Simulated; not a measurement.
The same substitution along the group F, Cl, Br, I.

Computed with an electronic-structure code on PBE0-D4/def2-TZVP structures; ΔE is electronic, products minus reactants. CCSD(T)/CBS is the MP2 limit (def2-TZVPP, def2-QZVPP) plus CCSD(T) − MP2 in def2-TZVPP, frozen cores. This one scheme is used for every species. DFT in def2-TZVPP. def2 core potentials past Kr. For Br, Ge, I, Se outer-core shells are correlated without core-valence functions, which leaves a few kJ/mol of doubt a bond. Scalar relativity is left out up to krypton. One conformer a species, not always the lowest.

```tsv
reaction	CCSD(T)/CBS(def2) (kJ/mol)
`CCF` + `[CH3][GeH2][SeH]` → `[CH3][GeH2][Se]C` + fluoromethane	?
`CCCl` + `[CH3][GeH2][SeH]` → `[CH3][GeH2][Se]C` + `CCl`	16
`CCBr` + `[CH3][GeH2][SeH]` → `[CH3][GeH2][Se]C` + `CBr`	15
`CCI` + `[CH3][GeH2][SeH]` → `[CH3][GeH2][Se]C` + `CI`	12
```

(1) Fill in the missing values. (Estimate.)

Largest T1 diagnostic: 0.010, for `CCF`.

Results:

(1) The calculation gave: `CCF` + `[CH3][GeH2][SeH]` → `[CH3][GeH2][Se]C` + fluoromethane: +22.0 kJ/mol.

Wall-clock times of runs on species here (5 to 12 atoms): PBE0-D4/def2-TZVPP single point (10 runs), 0.55 to 8.5 s each; PBE0-D4/def2-TZVP vibrational analysis (10 runs), 7.5 s to 7.1 min each. They ran on 2 to 4 threads of Arm Neoverse V1 or Arm Neoverse V2 (where recorded). Some hosts were shared, and the program was a development build.
